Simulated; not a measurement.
Reactions of CH7NSSi (`N[SiH2]CS`).

Computed with an electronic-structure code on PBE0-D4/def2-TZVP structures; ΔE is electronic, products minus reactants. CCSD(T)/CBS adds triple-zeta CCSD(T) − MP2 to the extrapolated MP2 energy (def2 sets, frozen cores). This one scheme is used for every species. Functionals use def2-TZVPP. B3LYP here is the variant with VWN-RPA as its local correlation; programs differ in this. For Mg, Se outer-core shells are correlated without core-valence functions, which leaves a few kJ/mol of doubt a bond. Scalar relativity is left out up to krypton. Each species was taken in one conformer, which may not be the lowest.

```csv
reaction,B3LYP-D4 (kJ/mol),ωB97M-V (kJ/mol),CCSD(T)/CBS(def2) (kJ/mol)
`N[SiH2]CS` + `CC=O` → `CC(=O)[SiH2]N` + CH₃SH,15,18,18
`N[SiH2]CS` + H₂Se → `SC[SiH2][SeH]` + NH₃,-8,-7,-13
`N[SiH2]CS` + `CN[SiH2]N` → `CN[SiH2][SiH2]N` + `NCS`,147,158,155
`N[SiH2]CS` + `C[CH2][Mg][O]C` → `CC[SiH2]CS` + `C[O][Mg][NH2]`,-26,-26,-26
`N[SiH2]CS` + `[NH2][Zn][OH]` → `O[SiH2]CS` + `[NH2][Zn][NH2]`,-21,-23,-22
`N[SiH2]CS` + `O=CO` → `O=COCS` + `N[SiH3]`,82,85,86
`N[SiH2]CS` → `C[SiH](N)S`,-124,-125,-126
`N[SiH2]CS` → `NC[SiH2]S`,28,29,29
`N[SiH2]CS` + `C[SeH]` → `C[Se][SiH2]N` + CH₃SH,-68,-65,-69
`N[SiH2]CS` + `OC[SiH](F)CF` → `FC[SiH2]CS` + `N[SiH](F)CO`,-22,-23,-23
```

Largest T1 diagnostic: 0.017, for `[NH2][Zn][OH]`.

Wall-clock times of runs on species here: CCSD(T)/def2-TZVPP single point (24 runs), 1.4 s to 5.1 min each. They ran on 2 to 4 threads of various AMD EPYC, Arm Neoverse and Intel Xeon processors (where recorded), plus one NVIDIA H100 GPU for 2 of the runs. Some shared hosts and GPUs; development build.
